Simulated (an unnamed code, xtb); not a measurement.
# C6H9N: which of two isomers lies lower

Structure a: `C1=CCCCN=C1`, a singlet. Structure b: `Cc1ccc(C)[nH]1`, a singlet. Both are isolated molecules in the gas phase, relaxed with B3LYP-D3(BJ)/def2-SVP; the shapes shown needn't be the lowest conformers.

a (Å):

```yaml
atoms:
  - { symbol: C, position_ang: [1.5494, -0.4070, -2.5510] }
  - { symbol: C, position_ang: [1.4509, -0.3307, -1.2086] }
  - { symbol: C, position_ang: [0.2222, -0.2833, -0.3539] }
  - { symbol: C, position_ang: [-1.1107, -0.4993, -1.0650] }
  - { symbol: C, position_ang: [-1.3224, 0.4075, -2.2881] }
  - { symbol: C, position_ang: [0.4907, -0.4197, -3.5776] }
  - { symbol: N, position_ang: [-0.7381, -0.0797, -3.5230] }
  - { symbol: H, position_ang: [2.5597, -0.4848, -2.9682] }
  - { symbol: H, position_ang: [2.3946, -0.3206, -0.6494] }
  - { symbol: H, position_ang: [0.3364, -1.0333, 0.4512] }
  - { symbol: H, position_ang: [0.2153, 0.6886, 0.1762] }
  - { symbol: H, position_ang: [-1.9264, -0.3323, -0.3429] }
  - { symbol: H, position_ang: [-1.1994, -1.5477, -1.3958] }
  - { symbol: H, position_ang: [-2.4023, 0.5370, -2.4628] }
  - { symbol: H, position_ang: [-0.9214, 1.4174, -2.0698] }
  - { symbol: H, position_ang: [0.8472, -0.7551, -4.5667] }
```

b (Å):

```yaml
atoms:
  - { symbol: C, position_ang: [2.1211, -0.8046, -1.9716] }
  - { symbol: C, position_ang: [0.9486, -0.2847, -1.2072] }
  - { symbol: C, position_ang: [0.5113, 1.0073, -0.9783] }
  - { symbol: C, position_ang: [-0.6703, 0.9324, -0.1786] }
  - { symbol: C, position_ang: [-0.9310, -0.4038, 0.0651] }
  - { symbol: C, position_ang: [-2.0241, -1.0673, 0.8359] }
  - { symbol: N, position_ang: [0.0614, -1.1250, -0.5664] }
  - { symbol: H, position_ang: [1.8175, -1.4567, -2.8100] }
  - { symbol: H, position_ang: [2.8090, -1.3891, -1.3347] }
  - { symbol: H, position_ang: [2.6935, 0.0327, -2.3946] }
  - { symbol: H, position_ang: [0.9951, 1.9088, -1.3501] }
  - { symbol: H, position_ang: [-1.2707, 1.7652, 0.1835] }
  - { symbol: H, position_ang: [-1.6366, -1.6655, 1.6800] }
  - { symbol: H, position_ang: [-2.6286, -1.7439, 0.2055] }
  - { symbol: H, position_ang: [-2.7024, -0.3093, 1.2519] }
  - { symbol: H, position_ang: [0.1294, -2.1344, -0.5605] }
```

Question: Estimate E(b) − E(a) at the level CCSD(T)/def2-SVP + ΔMP2/def2-TZVPP.

Answer: Calculated at CCSD(T)/def2-SVP + ΔMP2/def2-TZVPP: E(b) − E(a) = −24.2 kcal/mol, so structure b lies lower.

How the difference moves with the method:

```tsv
level	geometry	E(b) − E(a) (kcal/mol)	departure from the last row (kcal/mol)	job, with rough time for the two
GFN2-xTB	GFN2-xTB	−27.8	−3.6	optimisation
HF/STO-3G	GFN2-xTB	−23.1	+1.1	single point, 0.6 s
r2SCAN-D4/def2-SVP	GFN2-xTB	−29.5	−5.3	single point, 4.7 s
B3LYP-D3(BJ)/def2-SVP	B3LYP-D3(BJ)/def2-SVP	−26.2	−2.0	optimisation, 71 s
HF/def2-SVP	B3LYP-D3(BJ)/def2-SVP	−24.9	−0.7	part of the CCSD(T) run
MP2/def2-SVP	B3LYP-D3(BJ)/def2-SVP	−30.8	−6.6	part of the CCSD(T) run
CCSD(T)/def2-SVP	B3LYP-D3(BJ)/def2-SVP	−24.7	−0.5	single point
CCSD(T)/def2-SVP + ΔMP2/def2-TZVPP	B3LYP-D3(BJ)/def2-SVP	−24.2		single point, 2.1 min
```

As drawn, b has 3 C∷C, 2 C∷N, 1 N–H in place of 1 C=C, 2 C–C, 1 C–N, 1 C=N, 1 C–H (∷ is an aromatic bond). Structure a has a 7-membered ring, b a 5-membered ring (with an aromatic ring).

None of the levels shown reverses the order. The largest departure from CCSD(T)/def2-SVP + ΔMP2/def2-TZVPP is that of MP2/def2-SVP, 6.6 kcal/mol. The last row adds to CCSD(T) the change of the MP2 difference between the two basis sets, here +0.5 kcal/mol.

With thermal terms from frequencies at re-optimised GFN2-xTB minima (ideal gas, soft modes damped towards free rotors, one conformer each, 298.15 K, 1 atm): the zero-point term adds −0.7 kcal/mol; ΔH is −24.2 and ΔG −25.3 kcal/mol.

The correlated steps freeze 7 core orbitals. Codes used: unnamed code, xtb 6.7.1; the last row on 2 threads of Intel(R) Xeon(R) Platinum 8488C (Sapphire Rapids) on a shared host.
